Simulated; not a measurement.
PBE against PBE0 for SnF3. Each level is taken at its own relaxed geometries (where no basis is named, def2-TZVP with def2 ECPs; DFT functionals carry a dispersion term only where D3 is named).

The structure compared is the lowest at PBE0 among those that both levels reach and that pass the checks made (modes over 15 cm⁻¹, clear bonding, no singlet with degenerate open orbitals and, where defined, T1 under 0.022 for singlets or 0.03 for open shells and <S²> within 0.1 of the pure value). Its geometry at PBE0:

```xyz
4

Sn    -0.1103     0.2047     0.5066
F     -1.4282    -1.0370    -0.0961
F     -0.0163     1.5568    -0.8368
F      1.5547    -0.7244     0.4263
```
Charge 0, spin multiplicity 2.

```csv
quantity,PBE,r2SCAN,B3LYP (VWN5),PBE0,PBE − PBE0
mean F–Sn bond of the doublet (Å),1.943,1.914,1.927,1.908,+0.035
highest mode of the doublet (cm⁻¹),575,618,601,626,-51
harmonic zero-point energy of the doublet (kcal/mol),3.07,3.32,3.23,3.36,-0.29
```

Open shells are unrestricted. Only some starts were tried; other isomers or loose complexes may lie lower. Multiplicity 4 is left out (unconverged or unlike at the two levels, or too high above the lowest end found). Modes are matched by rank, not by symmetry. The multiplicity alone is fixed; the levels may sit in different spatial states. 

PBE0 is itself an approximate functional, so these are differences between two approximations. Differences are taken before rounding.
Like structures have the same bonds, angles within 12° and torsions within 30°; open shells and d-metal species must also agree within 0.045 Å and 12 % in the top mode, and such a diatomic may not be both longer by over 0.015 Å and stiffer by over 3 % at one level, to screen out the grossest mismatches of electronic state.
Spin–orbit coupling is left out, which matters for heavy atoms.
Bonds are judged by distance (1.2 times the sum of covalent radii, 1.32 for bridging hydrogen, 1.5 where pieces are held stiffly; atoms across a flat four-ring of two O, N, S or halogen bridges, and doubly bridged s-block atoms, are not joined).
